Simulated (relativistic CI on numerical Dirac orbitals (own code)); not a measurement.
## Energy levels of Md11+

Calculated at this level of theory: Dirac-Coulomb-Breit CI, KLI orbitals optimised for each configuration, model QED, unscaled Slater integrals (own radial code, finite nucleus).

CI space (outside the closed core [Xe] 4f14 5d10): 5f⁴6s²6p⁶, 5f⁶6s²6p⁴, 5f⁶6s6p⁵, 5f⁶6p⁶, 5f⁵6s6p⁶, 5f³6s²6p⁶6d, 5f³6s²6p⁶5g, 5f³6s²6p⁶7s, 5f³6s²6p⁶7p, 5f²6s²6p⁶7s², 5f³6s²6p⁶8s, 5f⁴6p⁶7s². Levels of other configurations are missing.

| No. | Configuration | Term | J | E (cm⁻¹) | % | Landé g | Lifetime (s) |
| --- | --- | --- | --- | --- | --- | --- | --- |
| 41 | 5f⁶6s²6p⁴ | ⁵G | 4 | 52661.6 | 13 | 1.120 | 5.62e-03 |
| 42 | 5f⁶6s²6p⁴ | ⁵F | 1 | 52813.4 | 22 | 1.179 | 2.07e-03 |
| 43 | 5f⁶6s²6p⁴ | ⁵K | 6 | 53687.6 | 12 | 1.093 | 4.56e-03 |
| 44 | 5f⁶6s²6p⁴ | ⁵K | 9 | 54043.2 | 16 | 1.150 | 2.25e-02 |
| 45 | 5f⁶(5G)6p⁴(3P) | ⁵F | 3 | 54163.7 | 15 | 1.311 | 2.24e-03 |
| 46 | 5f⁶(7F)6p⁴(3P) | ⁵G | 5 | 54515.8 | 13 | 1.196 | 9.24e-03 |
| 47 | 5f⁶(5G)6p⁴(3P) | ⁷H | 7 | 54614.7 | 15 | 1.165 | 4.57e-03 |
| 48 | 5f⁶(5D)6p⁴(3P) | ⁷F | 4 | 55785.9 | 15 | 1.301 | 5.03e-03 |
| 49 | 5f⁶6s²6p⁴ | ⁵F | 3 | 56315.6 | 14 | 1.293 | 4.08e-03 |
| 50 | 5f⁶(5G)6p⁴(3P) | ⁷F | 0 | 56456.1 | 37 |  | 2.25e-03 |
| 51 | 5f⁶(5L)6p⁴(1D) | ⁵I | 6 | 57078.4 | 13 | 1.089 | 4.70e-03 |
| 52 | 5f⁶(5L)6p⁴(1D) | ⁵M | 8 | 57303.7 | 12 | 1.123 | 7.49e-03 |
| 53 | 5f⁶(7F)6p⁴(3P) | ⁵G | 5 | 57542.6 | 17 | 1.225 | 4.35e-03 |
| 54 | 5f⁶6s²6p⁴ | ⁵G | 4 | 57545.0 | 13 | 1.195 | 2.53e-03 |
| 55 | 5f⁶(5H)6p⁴(3P) | ⁷G | 2 | 57791.4 | 17 | 0.871 | 4.52e-03 |
| 56 | 5f⁶(5L)6p⁴(3P) | ⁷K | 7 | 58867.0 | 26 | 1.079 | 8.44e-03 |
| 57 | 5f⁶(5L)6p⁴(3P) | ⁷M | 10 | 59230.0 | 24 | 1.156 | 1.67e-01 |
| 58 | 5f⁶(3I)6p⁴(3P) | ⁵H | 3 | 59419.7 | 23 | 0.822 | 6.03e-03 |
| 59 | 5f⁶(5G)6p⁴(3P) | ⁷F | 0 | 59454.0 | 52 |  | 1.75e-03 |
| 60 | 5f⁶6s²6p⁴ | ⁵I | 6 | 59561.8 | 13 | 1.091 | 8.76e-03 |
| 61 | 5f⁶(3G)6p⁴(3P) | ⁵F | 1 | 59667.1 | 21 | 0.855 | 2.32e-03 |
| 62 | 5f⁶6s²6p⁴ | ³H | 5 | 59679.0 | 12 | 1.152 | 4.35e-03 |
| 63 | 5f⁶(5G)6p⁴(3P) | ⁷F | 4 | 59755.9 | 11 | 1.186 | 7.61e-03 |
| 64 | 5f⁶(5L)6p⁴(3P) | ⁷M | 12 | 60476.4 | 43 | 1.180 |  |
| 65 | 5f⁶(7F)6p⁴(3P) | ⁵G | 3 | 60634.9 | 14 | 1.223 | 2.82e-03 |
| 66 | 5f⁶6s²6p⁴ | ⁵G | 2 | 60665.7 | 22 | 0.918 | 3.64e-03 |
| 67 | 5f⁶(5L)6p⁴(3P) | ⁷K | 8 | 61487.6 | 22 | 1.095 | 1.51e-02 |
| 68 | 5f⁶6s²6p⁴ | ⁵G | 6 | 61879.2 | 16 | 1.267 | 9.45e-03 |
| 69 | 5f⁶(5L)6p⁴(3P) | ⁷M | 11 | 62020.5 | 37 | 1.168 | 9.78e-01 |
| 70 | 5f⁶(3H)6p⁴(3P) | ⁵G | 2 | 62254.4 | 18 | 0.931 | 5.46e-03 |
| 71 | 5f⁶(3H)6p⁴(3P) | ⁵G | 3 | 62394.5 | 22 | 0.841 | 5.74e-03 |
| 72 | 5f⁶(5L)6p⁴(1D) | ⁵I | 5 | 63106.9 | 16 | 1.125 | 5.75e-03 |
| 73 | 5f⁶(5G)6p⁴(3P) | ⁷F | 1 | 63348.5 | 24 | 1.207 | 4.09e-03 |
| 74 | 5f⁶(7F)6p⁴(1S) | ⁷F | 4 | 63523.2 | 10 | 1.183 | 2.33e-03 |
| 75 | 5f⁶(7F)6p⁴(1S) | ⁷F | 3 | 63905.0 | 22 | 1.218 | 5.70e-03 |
| 76 | 5f⁶(5H)6p⁴(3P) | ⁷I | 9 | 64075.1 | 22 | 1.170 | 2.28e-02 |
| 77 | 5f⁶(7F)6p⁴(1S) | ⁷F | 4 | 64349.2 | 21 | 1.205 | 6.45e-03 |
| 78 | 5f⁶(7F)6p⁴(3P) | ⁷G | 7 | 64857.2 | 17 | 1.236 | 3.03e-03 |
| 79 | 5f⁶(5G)6p⁴(3P) | ⁷F | 2 | 64937.6 | 16 | 1.465 | 2.19e-03 |
| 80 | 5f⁶(3M)6p⁴(3P) | ⁵L | 9 | 65060.9 | 22 | 1.125 | 1.68e-01 |
| 81 | 5f⁶(5K)6p⁴(3P) | ⁷I | 5 | 65242.6 | 12 | 1.051 | 3.38e-03 |
| 82 | 5f⁶6s²6p⁴ | ⁵H | 4 | 66229.7 | 12 | 1.156 | 3.88e-03 |
| 83 | 5f⁶(5L)6p⁴(3P) | ⁵L | 6 | 66481.8 | 12 | 1.071 | 5.78e-03 |
| 84 | 5f⁶(5G)6p⁴(3P) | ⁷H | 7 | 66770.2 | 13 | 1.125 | 5.16e-03 |
| 85 | 5f⁶(3K)6p⁴(3P) | ⁵L | 10 | 66807.9 | 27 | 1.124 | 6.08e-01 |
| 86 | 5f⁶6s²6p⁴ | ⁵F | 3 | 67124.0 | 13 | 1.356 | 1.96e-03 |
| 87 | 5f⁶6s²6p⁴ | ⁵I | 8 | 67179.9 | 15 | 1.135 | 5.04e-03 |
| 88 | 5f⁶6s²6p⁴ | ⁵G | 5 | 67294.1 | 16 | 1.182 | 6.26e-03 |
| 89 | 5f⁶(5H)6p⁴(3P) | ⁵H | 6 | 67459.8 | 15 | 1.096 | 3.33e-03 |
| 90 | 5f⁶6s²6p⁴ | ⁵I | 7 | 67512.5 | 17 | 1.138 | 6.17e-03 |
| 91 | 5f⁶(5H)6p⁴(3P) | ⁷G | 1 | 67733.4 | 18 | 1.207 | 2.30e-03 |
| 92 | 5f⁶(3H)6p⁴(3P) | ⁵I | 8 | 67762.1 | 21 | 1.167 | 5.23e-03 |
| 93 | 5f⁶6s²6p⁴ | ⁵F | 4 | 67990.2 | 15 | 1.236 | 4.58e-03 |
| 94 | 5f⁶(5K)6p⁴(3P) | ⁷I | 6 | 68232.7 | 13 | 1.146 | 4.40e-03 |
| 95 | 5f⁶(5G)6p⁴(3P) | ⁷F | 4 | 68376.3 | 18 | 1.263 | 2.33e-03 |
| 96 | 5f⁶6s²6p⁴ | ³F | 2 | 68562.5 | 15 | 1.138 | 2.28e-03 |
| 97 | 5f⁶(5G)6p⁴(3P) | ⁷F | 1 | 68906.1 | 25 | 1.070 | 2.25e-03 |
| 98 | 5f⁶6s²6p⁴ | ⁵F | 3 | 69006.8 | 14 | 1.189 | 6.02e-03 |
| 99 | 5f⁶(5G)6p⁴(3P) | ⁷F | 2 | 69296.2 | 16 | 1.090 | 2.20e-03 |
| 100 | 5f⁶6s²6p⁴ | ⁵G | 5 | 69528.0 | 12 | 1.136 | 5.23e-03 |
| 101 | 5f⁶(5H)6p⁴(1D) | ⁵G | 4 | 69557.2 | 18 | 1.135 | 5.18e-03 |
| 102 | 5f⁶(5D)6p⁴(3P) | ⁷F | 5 | 69718.3 | 20 | 1.352 | 1.65e-03 |
| 103 | 5f⁶(5L)6p⁴(3P) | ⁵M | 11 | 69887.2 | 28 | 1.104 | 3.28e-01 |
| 104 | 5f⁶(5F)6p⁴(1D) | ⁵H | 7 | 69977.9 | 16 | 1.151 | 3.23e-03 |
| 105 | 5f⁶(5F)6p⁴(3P) | ⁵D | 0 | 70365.1 | 56 |  | 2.08e-03 |
| 106 | 5f⁶(5G)6p⁴(3P) | ⁵G | 3 | 70490.8 | 18 | 1.042 | 2.82e-03 |
| 107 | 5f⁶(7F)6p⁴(1S) | ⁷F | 5 | 70513.1 | 14 | 1.193 | 8.49e-03 |
| 108 | 5f⁶6s²6p⁴ | ⁵H | 6 | 70720.9 | 13 | 1.105 | 3.36e-03 |
| 109 | 5f⁶(3H)6p⁴(3P) | ⁵I | 7 | 70804.7 | 20 | 1.102 | 7.22e-03 |
| 110 | 5f⁶6s²6p⁴ | ³D | 1 | 70929.4 | 19 | 0.944 | 2.16e-03 |

Energies count from the lowest computed level; lifetimes are radiative, by E1, M1, E2, M2 decay to levels of this space only. Percentages are summed over parent terms; the parents shown are those of the largest component, closed shells are left out there.

The mean weight of the leading LS term, summed over parents, in these 70 levels is 19 %, and that of the leading jj configuration (from the same eigenvectors) 53 %, so jj coupling describes them better and the LS labels are nominal.

At this charge energies of transitions that change n are usually good to better than 1 %, and those within a shell (Δn = 0) to a few per cent. Terms inside the open d or f shell come out 10 to 20 % too wide with unscaled integrals. Levels and lines within the n = 5 or 6 shells can be off by up to 10 % or somewhat more, and those that change n by about 2 %, since core polarisation is missing. The computed lowest level isn't the tabulated ground level, which NIST ASD gives as 5f4 5I4.

LS names give the leading component of a level, which can be under half, so a name can repeat, a term be missing and a line seem to break the LS rules.

Time and hardware: the run behind this took 52 s on one thread (processor not recorded).
